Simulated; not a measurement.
Values are calculated unless marked as measured or tabulated.
Excited configurations of neutral protactinium: one electron is placed in a higher orbital outside [Rn] 5f2 7s2. The ground configuration is [Rn] 5f2 6d1 7s2. Code: a radial shooting solver on a logarithmic mesh with Libxc functionals. Model: scalar-relativistic Kohn-Sham, PBE, spin-polarised, spherical densities, finite nucleus; open shells are filled with parallel spins first (spin-orbit coupling, left out, can overturn this in heavy ions); Fermi nuclear charge, rms radius 5.6995 fm. Excitation = E - E(ground); binding = E(ion) - E, where the ion is the core of charge +1; n* = 1/sqrt(2 binding) in atomic units, and the quantum defect is n - n*.

outer orbital  excitation (eV)  binding (eV)     n*  quantum defect  eigenvalue (eV)  <r> (bohr)
6f                       4.668         0.990  3.707           2.293           -0.468       15.95
7p                       1.719         3.939  1.859           5.141           -2.174       5.506
7d                       4.074         1.584  2.931           4.069           -0.809       11.06
7f                       4.950         0.708  4.384           2.616           -0.400       26.88

The Delta-SCF ionisation energy is 5.658 eV (NIST Atomic Spectra Database: 5.9 eV, semi-empirical). Self-interaction in the functional shifts the binding energies and quantum defects, so they are the method's values and not measured ones. Open shells are spherical and high-spin; term and fine-structure splittings are not resolved. Spin-orbit splitting is averaged out at the scalar-relativistic level.

Cost: 6 timed runs behind this needed 0.44 to 0.81 s of wall time each (median 0.52 s), on one thread (processor not recorded).
